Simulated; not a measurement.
Ds XXXI, configuration [Xe] 4f14 5d(3/2: 4, 5/2: 5) 5f(5/2: 3, 7/2: 0) (not the ground configuration).

All-electron calculation, Dirac Kohn-Sham, BLYP, spin-unpolarised, spherical densities, finite nucleus; Fermi nuclear charge, rms radius 6.05 fm (estimated from 0.836 A^(1/3) + 0.57 fm). Program: a radial shooting solver on a logarithmic mesh with Libxc functionals.

Energy parts (eV):
| part | energy |
|---|---|
| total | -1216020.68 |
| kinetic | 1704601.28 |
| electron-nucleus | -3268752.96 |
| Hartree | 365632.66 |
| exchange-correlation | -17501.66 |

Orbitals (lengths in bohr, moments of r in powers of bohr):
orbital  occ.  eigenvalue (eV)      <r>  <1/r>  small-component weight
1s1/2       2        -183062.1  0.01017  177.5                1.96e-01
2s1/2       2        -37538.55  0.04172  47.26                4.83e-02
2p1/2       2        -36582.66  0.03252  47.81                4.89e-02
2p3/2       4        -26795.96  0.04556  28.14                3.74e-02
3s1/2       2        -10621.76   0.1102  16.64                1.70e-02
3p1/2       2        -10152.77   0.1020  16.68                1.70e-02
3p3/2       4        -7794.632   0.1252  11.44                1.36e-02
3d3/2       4        -7054.957   0.1068  11.34                1.35e-02
3d5/2       6        -6642.428   0.1132  10.54                1.28e-02
4s1/2       2        -3586.208   0.2361  7.117                6.61e-03
4p1/2       2        -3357.729   0.2315  7.044                6.54e-03
4p3/2       4        -2685.239   0.2736  5.261                5.23e-03
4d3/2       4        -2328.023   0.2648  5.097                5.01e-03
4d5/2       6        -2216.596   0.2760  4.809                4.73e-03
4f5/2       6        -1749.451   0.2547  4.600                4.39e-03
4f7/2       8        -1716.580   0.2599  4.493                4.28e-03
5s1/2       2        -1488.135   0.4591  3.369                2.60e-03
5p1/2       2        -1385.020   0.4649  3.281                2.51e-03
5p3/2       4        -1178.905   0.5357  2.622                2.05e-03
5d3/2       4        -1023.532   0.5542  2.466                1.87e-03
5d5/2       5        -990.8157   0.5725  2.360                1.78e-03
5f5/2       3        -800.5194   0.6044  2.133                1.50e-03
5f7/2       0        -791.9473   0.6124  2.098                1.47e-03

The highest occupied level is 5f5/2 at -800.52 eV. The electron density at the nucleus is 2.916e+07 e/bohr^3.

The run behind this took 0.55 s of wall time on one thread (processor not recorded).
